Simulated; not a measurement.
`F[SiH](F)/C=C\[SiH3]` + `[OH][GeH2][OH]` → `[OH][GeH2][O][SiH3]` + `C=C[SiH](F)F`  (ligand exchange at the Si–C bond)

Gas-phase electronic energies from the program, PBE0-D4/def2-TZVP geometries. CCSD(T)/CBS is the MP2 limit (def2-TZVPP, def2-QZVPP) plus CCSD(T) − MP2 in def2-TZVPP, frozen cores. Functionals use def2-TZVPP. For Ge outer-core shells are correlated without core-valence functions, which leaves a few kJ/mol of doubt a bond. Scalar relativity is left out up to krypton. Each species was taken in one conformer, which may not be the lowest.

```tsv
level	ΔE (eV)
PBE-D4	-1.00
r2SCAN-D4	-1.16
PBE0	-1.11
MP2/CBS(def2)	-1.21
```

(1) What does CCSD(T)/CBS give? (Estimate.)

Largest T1 diagnostic among the species: 0.012.

Results:

(1) The calculation gave: -1.20 eV. The listed levels differ from it by 0.20, 0.04, 0.09, -0.01 eV.

From PBE to PBE0 (25 % exact exchange), in def2-TZVPP and without D4, ΔE moves by −0.08 eV. The D4 term adds +0.04 eV with B3LYP and +0.02 eV with PBE0; it sums over pairs of atoms, weighted by their polarisabilities, and B3LYP, whose exchange is more repulsive, gets the larger term.

B3LYP here is the variant with VWN-RPA as its local correlation; programs differ in this.

CCSD(T)/CBS has its own doubt, a few kJ/mol and more with outer-core shells, so smaller differences from it don't rank the levels.

Wall-clock times of runs on species here (7 to 12 atoms): PBE-D4/def2-TZVPP single point (4 runs), 0.8 to 4 s each on 2 to 4 threads, plus one NVIDIA H100 GPU for one of the runs; PBE0-D4/def2-TZVP vibrational analysis (2 runs), 27 s to 3.5 min each on 2 threads. They ran on AMD EPYC 7R13 or Arm Neoverse V1 (where recorded). Some hosts and some GPUs were shared, and the program was a development build.
